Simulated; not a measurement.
Cf4+, configuration [Rn] 5f8 (the NIST ground configuration).

Method: Dirac Kohn-Sham, PBE, spin-unpolarised, spherical densities, finite nucleus; open shells fill j = l - 1/2 first; Fermi nuclear charge, rms radius 5.84 fm (estimated from 0.836 A^(1/3) + 0.57 fm); computed with a radial shooting solver on a logarithmic mesh with Libxc functionals.

Energy parts (hartree):
part                       energy
total                 -33072.6171
kinetic                41979.6852
electron-nucleus      -86581.4524
Hartree                12066.8069
exchange-correlation    -537.6568

Orbitals (lengths in bohr, moments of r in powers of bohr):
[
 {"orbital": "1s1/2", "occ.": "2", "eigenvalue (hartree)": "-4966.781", "<r^4>": "1.392e-07", "<1/r>": "137.7", "<r>": "0.01240", "small-component weight": "1.48e-01"},
 {"orbital": "2s1/2", "occ.": "2", "eigenvalue (hartree)": "-951.9951", "<r^4>": "0.00001824", "<1/r>": "35.37", "<r>": "0.05117", "small-component weight": "3.53e-02"},
 {"orbital": "2p1/2", "occ.": "2", "eigenvalue (hartree)": "-921.3720", "<r^4>": "0.00001018", "<1/r>": "35.41", "<r>": "0.04100", "small-component weight": "3.55e-02"},
 {"orbital": "2p3/2", "occ.": "4", "eigenvalue (hartree)": "-727.8618", "<r^4>": "0.00002157", "<1/r>": "24.53", "<r>": "0.05209", "small-component weight": "2.92e-02"},
 {"orbital": "3s1/2", "occ.": "2", "eigenvalue (hartree)": "-246.3591", "<r^4>": "0.0006474", "<1/r>": "12.77", "<r>": "0.1336", "small-component weight": "1.22e-02"},
 {"orbital": "3p1/2", "occ.": "2", "eigenvalue (hartree)": "-232.0768", "<r^4>": "0.0005409", "<1/r>": "12.70", "<r>": "0.1250", "small-component weight": "1.22e-02"},
 {"orbital": "3p3/2", "occ.": "4", "eigenvalue (hartree)": "-186.7557", "<r^4>": "0.0009324", "<1/r>": "9.808", "<r>": "0.1448", "small-component weight": "1.03e-02"},
 {"orbital": "3d3/2", "occ.": "4", "eigenvalue (hartree)": "-164.1461", "<r^4>": "0.0005801", "<1/r>": "9.713", "<r>": "0.1244", "small-component weight": "1.02e-02"},
 {"orbital": "3d5/2", "occ.": "6", "eigenvalue (hartree)": "-155.3041", "<r^4>": "0.0006749", "<1/r>": "9.171", "<r>": "0.1301", "small-component weight": "9.79e-03"},
 {"orbital": "4s1/2", "occ.": "2", "eigenvalue (hartree)": "-66.26369", "<r^4>": "0.01272", "<1/r>": "5.481", "<r>": "0.2887", "small-component weight": "4.55e-03"},
 {"orbital": "4p1/2", "occ.": "2", "eigenvalue (hartree)": "-59.63949", "<r^4>": "0.01271", "<1/r>": "5.376", "<r>": "0.2858", "small-component weight": "4.45e-03"},
 {"orbital": "4p3/2", "occ.": "4", "eigenvalue (hartree)": "-47.44993", "<r^4>": "0.02064", "<1/r>": "4.387", "<r>": "0.3239", "small-component weight": "3.73e-03"},
 {"orbital": "4d3/2", "occ.": "4", "eigenvalue (hartree)": "-36.93840", "<r^4>": "0.02086", "<1/r>": "4.213", "<r>": "0.3182", "small-component weight": "3.52e-03"},
 {"orbital": "4d5/2", "occ.": "6", "eigenvalue (hartree)": "-34.75028", "<r^4>": "0.02373", "<1/r>": "4.022", "<r>": "0.3293", "small-component weight": "3.35e-03"},
 {"orbital": "4f5/2", "occ.": "6", "eigenvalue (hartree)": "-20.90447", "<r^4>": "0.02272", "<1/r>": "3.778", "<r>": "0.3131", "small-component weight": "3.01e-03"},
 {"orbital": "4f7/2", "occ.": "8", "eigenvalue (hartree)": "-20.30472", "<r^4>": "0.02416", "<1/r>": "3.707", "<r>": "0.3184", "small-component weight": "2.94e-03"},
 {"orbital": "5s1/2", "occ.": "2", "eigenvalue (hartree)": "-16.39930", "<r^4>": "0.2115", "<1/r>": "2.478", "<r>": "0.5899", "small-component weight": "1.55e-03"},
 {"orbital": "5p1/2", "occ.": "2", "eigenvalue (hartree)": "-13.69313", "<r^4>": "0.2457", "<1/r>": "2.369", "<r>": "0.6085", "small-component weight": "1.45e-03"},
 {"orbital": "5p3/2", "occ.": "4", "eigenvalue (hartree)": "-10.59037", "<r^4>": "0.4025", "<1/r>": "1.993", "<r>": "0.6884", "small-component weight": "1.19e-03"},
 {"orbital": "5d3/2", "occ.": "4", "eigenvalue (hartree)": "-6.61021", "<r^4>": "0.6261", "<1/r>": "1.777", "<r>": "0.7550", "small-component weight": "9.80e-04"},
 {"orbital": "5d5/2", "occ.": "6", "eigenvalue (hartree)": "-6.14605", "<r^4>": "0.7224", "<1/r>": "1.702", "<r>": "0.7822", "small-component weight": "9.22e-04"},
 {"orbital": "6s1/2", "occ.": "2", "eigenvalue (hartree)": "-3.64545", "<r^4>": "4.647", "<1/r>": "1.057", "<r>": "1.275", "small-component weight": "3.96e-04"},
 {"orbital": "6p1/2", "occ.": "2", "eigenvalue (hartree)": "-2.81249", "<r^4>": "6.944", "<1/r>": "0.9514", "<r>": "1.399", "small-component weight": "3.27e-04"},
 {"orbital": "6p3/2", "occ.": "4", "eigenvalue (hartree)": "-2.26872", "<r^4>": "12.28", "<1/r>": "0.8001", "<r>": "1.615", "small-component weight": "2.46e-04"},
 {"orbital": "5f5/2", "occ.": "6", "eigenvalue (hartree)": "-1.81252", "<r^4>": "3.518", "<1/r>": "1.226", "<r>": "1.072", "small-component weight": "5.11e-04"},
 {"orbital": "5f7/2", "occ.": "2", "eigenvalue (hartree)": "-1.74485", "<r^4>": "3.901", "<1/r>": "1.196", "<r>": "1.098", "small-component weight": "4.90e-04"},
 {"orbital": "6d3/2", "occ.": "0", "eigenvalue (hartree)": "-1.30434", "<r^4>": "38.16", "<1/r>": "0.5988", "<r>": "2.113", "small-component weight": "1.40e-04"},
 {"orbital": "6d5/2", "occ.": "0", "eigenvalue (hartree)": "-1.25431", "<r^4>": "43.83", "<1/r>": "0.5751", "<r>": "2.191", "small-component weight": "1.30e-04"},
 {"orbital": "7s1/2", "occ.": "0", "eigenvalue (hartree)": "-1.22086", "<r^4>": "102.4", "<1/r>": "0.4591", "<r>": "2.795", "small-component weight": "9.25e-05"},
 {"orbital": "7p1/2", "occ.": "0", "eigenvalue (hartree)": "-0.99759", "<r^4>": "163.9", "<1/r>": "0.4081", "<r>": "3.138", "small-component weight": "7.59e-05"},
 {"orbital": "7p3/2", "occ.": "0", "eigenvalue (hartree)": "-0.88390", "<r^4>": "247.6", "<1/r>": "0.3663", "<r>": "3.482", "small-component weight": "6.51e-05"}
]

The highest occupied level is 5f7/2 at -47.480 eV. The electron density at the nucleus is 1.028e+07 e/bohr^3. Summed over all electrons, <r^2> = 45.33 bohr^2, which gives a Langevin (diamagnetic) susceptibility term of -35.9 x 10^-6 cm^3/mol.

Time and hardware: the run behind this needed 0.29 s of wall time on one thread (processor not recorded).
